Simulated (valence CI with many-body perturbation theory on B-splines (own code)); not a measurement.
**Level structure of Bh4+**

Calculated by valence CI with perturbative core correlation (CI+MBPT): three valence electrons over a frozen Dirac-Fock core [Rn] 5f14, radial functions for each j: 7 s, 7 p, 8 d, 6 f, 4 g, 1 h, with the one-electron correlation potential Σ1 (screened to all orders), the two-electron term Σ2, the three-electron term Σ3, Breit, model QED; selected single and double excitations, second order for the rest, scaled by the run's own slope (own B-spline code, finite nucleus).

No measured spectrum was set against this ion. As an estimate, terms of the open shell hold to 2 to 4 % of their energy, and close levels can change places; different configurations can be misplaced against each other by 1,000 to 8,000 cm⁻¹. The list stops below the first excitations out of the core.

Levels 91 to 119 of 119, with energies above the lowest level, (6d3/2^3) J=3/2. "Leading %" is the weight of the configuration and term that name the level; weights of strongly mixed levels are sums over their largest components and can fall short. In the jj column 3d3/2^4 stands for four electrons in 3d with j = 3/2. Lifetimes count E1, E2, E3, M1 and M2 decay at the calculated energies, and are blank where another channel may lead or the interval is too uncertain; long ones can be off by a factor of two.

| No. | Configuration | Term | J | E (cm⁻¹) | Leading % | g | Second component | Lifetime | Leading jj |
| --- | --- | --- | --- | --- | --- | --- | --- | --- | --- |
| 91 | 6d²7p | ²P° | 3/2 | 173420 | 38 | 1.206 | 13 % 6d²7p ²D° | 179 ps | 6d5/2^2 7p3/2 (67 %) |
| 92 | 6d²7p | ²F° | 7/2 | 173560 | 24 | 1.250 | 20 % 6d7s7p ⁴D° | 162 ps | 6d5/2^2 7p3/2 (67 %) |
| 93 | 6d²7p | ²P° | 1/2 | 175580 | 62 | 0.946 | 8 % 6d²7p ²S° | 147 ps | 6d5/2^2 7p3/2 (57 %) |
| 94 | 6d²7p | ²D° | 5/2 | 175850 | 28 | 1.250 | 17 % 6d7s7p ⁴P° | 260 ps | 6d5/2^2 7p3/2 (56 %) |
| 95 | 6d7s7p | ²D° | 3/2 | 179020 | 52 | 0.956 | 14 % 6d7s7p ⁴P° | 105 ps | 6d3/2 7s 7p3/2 (53 %) |
| 96 | 6d7s7p | ⁴F° | 9/2 | 180470 | 98 | 1.334 |  | 544 ps | 6d5/2 7s 7p3/2 (98 %) |
| 97 | 6d7s7p | ²F° | 5/2 | 182240 | 46 | 0.996 | 19 % 6d²7p ²F° | 97.5 ps | 6d3/2 7s 7p3/2 (54 %) |
| 98 | 6d²7p | ²P° | 3/2 | 185460 | 44 | 1.342 | 19 % 7s²7p ²P° | 343 ps | 6d5/2^2 7p3/2 (52 %) |
| 99 | 6d7s7p | ²F° | 7/2 | 187090 | 55 | 1.238 | 32 % 6d7s7p ⁴D° | 149 ps | 6d5/2 7s 7p3/2 (74 %) |
| 100 | 6d7s7p | ²P° | 1/2 | 188560 | 52 | 0.673 | 14 % 7s²7p ²P° | 84.1 ps | 6d3/2 7s 7p3/2 (54 %) |
| 101 | 6d7s7p | ²D° | 5/2 | 189620 | 34 | 1.184 | 14 % 6d7s7p ²F° | 183 ps | 6d5/2 7s 7p3/2 (56 %) |
| 102 | 6d7s7p | ²P° | 3/2 | 194110 | 38 | 1.202 | 26 % 6d7s7p ²D° | 184 ps | 6d5/2 7s 7p3/2 (65 %) |
| 103 | 6d7p² | ⁴F | 3/2 | 198510 | 34 | 0.781 | 22 % 6d7p² ²D | 340 ps | 6d3/2 7p1/2^2 (85 %) |
| 104 | 6d7s7p | ²D° | 5/2 | 199300 | 64 | 1.152 | 10 % 6d7s7p ²F° | 82.7 ps | 6d5/2 7s 7p3/2 (82 %) |
| 105 | 6d7s7p | ²P° | 1/2 | 200800 | 78 | 0.706 | 10 % 6d²7p ²P° | 381 ps | 6d5/2 7s 7p3/2 (71 %) |
| 106 | 6d7s7p | ²F° | 7/2 | 202400 | 77 | 1.151 | 6 % 6d²7p ²F° | 133 ps | 6d5/2 7s 7p3/2 (78 %) |
| 107 | 6d7s7p | ²P° | 3/2 | 206050 | 58 | 1.277 | 13 % 6d²7p ²P° | 84.9 ps | 6d5/2 7s 7p3/2 (61 %) |
| 108 | 6d²8s | ⁴F | 3/2 | 206480 | 79 | 0.487 | 17 % 6d²8s ²D | 236 ps | 6d3/2^2 8s (95 %) |
| 109 | 6d²8s | ²F | 5/2 | 207130 | 34 | 0.964 | 33 % 6d²8s ⁴F | 227 ps | 6d3/2^2 8s (82 %) |
| 110 | 6d²7d | ²P | 1/2 | 207640 | 50 | 0.704 | 30 % 6d²7d ⁴D | 199 ps | 6d3/2^2 7d3/2 (95 %) |
| 111 | 6d²7d | ⁴G | 5/2 | 207720 | 42 | 0.800 | 32 % 6d²7d ²F | 206 ps | 6d3/2^2 7d3/2 (81 %) |
| 112 | 6d²7d | ⁴H | 7/2 | 207960 | 61 | 0.768 | 30 % 6d²7d ²G | 191 ps | 6d3/2^2 7d3/2 (96 %) |
| 113 | 6d²6f | ⁴H° | 7/2 | 212330 | 51 | 0.800 | 35 % 6d²6f ²G° | 909 ps | 6d3/2^2 6f5/2 (93 %) |
| 114 | 6d²6f | ⁴I° | 9/2 | 212790 | 63 | 0.803 | 24 % 6d²6f ²H° | 1.64 ns | 6d3/2^2 6f5/2 (92 %) |
| 115 | 6d²7d | ⁴P | 1/2 | 213490 | 46 | 1.775 | 22 % 6d²7d ⁴D | 326 ps | 6d3/2^2 7d5/2 (86 %) |
| 116 | 6d²7d | ⁴F | 5/2 | 213620 | 22 | 1.018 | 17 % 6d²7d ⁴G | 334 ps | 6d3/2^2 7d5/2 (90 %) |
| 117 | 6d²7d | ⁴D | 3/2 | 213710 | 44 | 1.124 | 13 % 6d²7d ⁴F | 339 ps | 6d3/2^2 7d5/2 (89 %) |
| 118 | 6d²7d | ⁴G | 7/2 | 214320 | 42 | 1.016 | 20 % 6d²7d ²G | 326 ps | 6d3/2^2 7d5/2 (90 %) |
| 119 | 6d²7d | ⁴H | 9/2 | 214790 | 39 | 1.008 | 28 % 6d²7d ²H | 311 ps | 6d3/2^2 7d5/2 (92 %) |

Where two levels of one J and parity lie close, their mixing, g and order are uncertain.

The run behind this took 1.8 min on one thread of Intel Xeon at 2.3 GHz. The host was shared with other jobs, which can slow a run.
